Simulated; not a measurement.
Gas-phase electronic energies from the program, PBE0-D4/def2-TZVP geometries. CCSD(T)/CBS is the MP2 limit (def2-TZVPP, def2-QZVPP) plus CCSD(T) − MP2 in def2-TZVPP, frozen cores. DFT in def2-TZVPP. B3LYP here is the variant with VWN-RPA as its local correlation; programs differ in this. HSE06 is defined as in plane-wave codes. def2 core potentials past Kr. For I outer-core shells are correlated without core-valence functions, which leaves a few kJ/mol of doubt a bond. One conformer a species, not always the lowest.

Reaction (formal exchange of groups at the Si–C bond): `CC(C)[Si](Cl)(Cl)Cl` + `FB(F)I` → `FB(F)[Si](Cl)(Cl)Cl` + `CC(C)I`

```tsv
level	ΔE (kJ/mol)	difference from CCSD(T)/CBS
LDA (SPW92)	117.4	4.9
revPBE-D4	109.8	-2.7
BLYP-D4	104.7	-7.8
r2SCAN-D4	117.6	5.1
B97M-V	119.3	6.8
PBE0-D4	115.8	3.3
B3LYP-D4	110.8	-1.7
r2SCANh-D4	119.5	7.0
r2SCAN0-D4	122.1	9.6
HSE06-D4	115.3	2.8
BHLYP-D4	116.7	4.2
CAM-B3LYP-D4	115.5	3.0
ωB97X-V	116.8	4.3
ωB97M-V	123.0	10.5
B2PLYP	110.8	-1.7
PBE-QIDH	120.6	8.1
PBE	103.6	-8.9
revPBE	98.2	-14.3
BLYP	95.0	-17.5
r2SCAN	115.7	3.2
PBE0	111.3	-1.2
B3LYP	103.3	-9.2
r2SCANh	117.6	5.1
r2SCAN0	120.0	7.5
HSE06	111.0	-1.5
BHLYP	111.2	-1.3
CAM-B3LYP	110.8	-1.7
LC-ωPBE	118.2	5.7
RPA@PBE/def2-TZVPP	110.0	-2.5
HF/def2-SVP	122.7	10.2
MP2/def2-SVP	134.8	22.3
CCSD/def2-SVP	126.7	14.2
CCSD(T)/def2-SVP	126.4	13.9
HF/def2-TZVPP	110.5	-2.0
MP2/def2-TZVPP	124.5	12.0
SCS-MP2/def2-TZVPP	116.9	4.4
CCSD/def2-TZVPP	115.9	3.4
MP2/def2-QZVPP	122.5	10.0
SCS-MP2/def2-QZVPP	115.1	2.6
MP2/CBS(def2)	121.1	8.6
CCSD(T)/CBS	112.5	0
```

Largest T1 diagnostic among the species: 0.012.

Leaving LDA and LC-ωPBE aside and taking each functional with its dispersion term where it has one, the values spread over 18.3 kJ/mol, from BLYP-D4 to ωB97M-V. LDA lies +13.8 kJ/mol from PBE without D4. From PBE to PBE0 (25 % exact exchange), in def2-TZVPP and without D4, ΔE moves by +7.6 kJ/mol. At CCSD(T), def2-SVP lies +13.9 kJ/mol from the extrapolated value and def2-TZVPP +3.4 kJ/mol.

CCSD(T)/CBS has its own doubt, a few kJ/mol and more with outer-core shells, so smaller differences from it don't rank the levels.

Wall-clock times of runs on species here (4 to 14 atoms): LC-wPBE/def2-TZVPP single point (3 runs), 2.1 to 16 s each on 2 to 4 threads, plus one NVIDIA H100 GPU for one of the runs; CCSD(T)/def2-SVP single point (4 runs), 5.5 to 12 s each on 2 to 4 threads, plus one NVIDIA H100 GPU for one of the runs; wB97X-V/def2-TZVPP single point (4 runs), 6.5 to 46 s each on 2 to 4 threads, plus one NVIDIA H100 GPU for one of the runs; PBE0-D4/def2-TZVP vibrational analysis (4 runs), 2 to 4.8 min each on 2 to 4 threads, plus one NVIDIA H100 GPU for one of the runs. They ran on AMD EPYC 7R13 or Arm Neoverse V2 (where recorded). Some hosts and some GPUs were shared with other jobs. The program was a development build.
